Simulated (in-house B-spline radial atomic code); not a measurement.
Radial electron density of Np³⁺, [Rn] 5f4. Method: scalar-relativistic (X2C) LDA PW92, spin-polarised, spherical fractional occupations, Fermi nucleus of rms radius 5.74355 fm. Calculated with a B-spline radial code for spherical atoms.

One-electron X2C: radii and densities carry no picture-change correction, so inner-shell <1/r> comes out high (for 1s by about 2 % at Z = 33, 5 % at 54, 10 % at 75, 30 % at 118) and <r> low.

Columns: r (bohr), 4πr²n(r) (electrons per bohr), bar.

```
0.000215    6.744 ##
0.000268    8.876 ##
0.000333    11.54 ###
0.000414    14.93 ####
0.000515     19.2 #####
 0.00064    24.51 ######
0.000797    31.17 #######
0.000991    39.26 #########
 0.00123    48.93 ############
 0.00153    60.46 ##############
 0.00191    73.93 ##################
 0.00237    88.44 #####################
 0.00295    103.9 #########################
 0.00367      119 #############################
 0.00457    132.2 ################################
 0.00568    141.3 ##################################
 0.00707    144.6 ###################################
 0.00879    141.3 ##################################
  0.0109    132.6 ################################
  0.0136    122.2 #############################
  0.0169    117.5 ############################
   0.021    124.9 ##############################
  0.0262    145.9 ###################################
  0.0326      171 #########################################
  0.0405    183.5 ############################################
  0.0504    172.9 #########################################
  0.0627    150.7 ####################################
  0.0779    144.9 ###################################
   0.097    164.5 #######################################
   0.121    175.7 ##########################################
    0.15    148.5 ####################################
   0.187    112.2 ###########################
   0.232    113.8 ###########################
   0.289    127.5 ###############################
   0.359    104.3 #########################
   0.447    62.71 ###############
   0.556    43.53 ##########
   0.691    39.03 #########
    0.86    29.56 #######
    1.07    18.87 #####
    1.33    12.91 ###
    1.66    8.775 ##
    2.06    4.711 #
    2.56    1.723 
    3.19   0.3915 
    3.96  0.05432 
    4.93 0.004156 
    6.13 0.0001788
```

On this grid the curve has 4 maxima, near 0.00707, 0.0405, 0.121, 0.289 bohr.

The 5f up radial function P(r) = rR(r), positive near the nucleus:

```csv
r (bohr),P
0.021,0.001847
0.0326,0.007915
0.0504,0.02995
0.0779,0.09593
0.121,0.2428
0.187,0.4227
0.289,0.3975
0.447,-0.06041
0.691,-0.6889
1.07,-0.9172
1.66,-0.6621
2.56,-0.2959
3.96,-0.06916
6.13,-0.005748
```

Time and hardware: the calculation behind this took 0.37 s of wall time on one thread (processor not recorded).
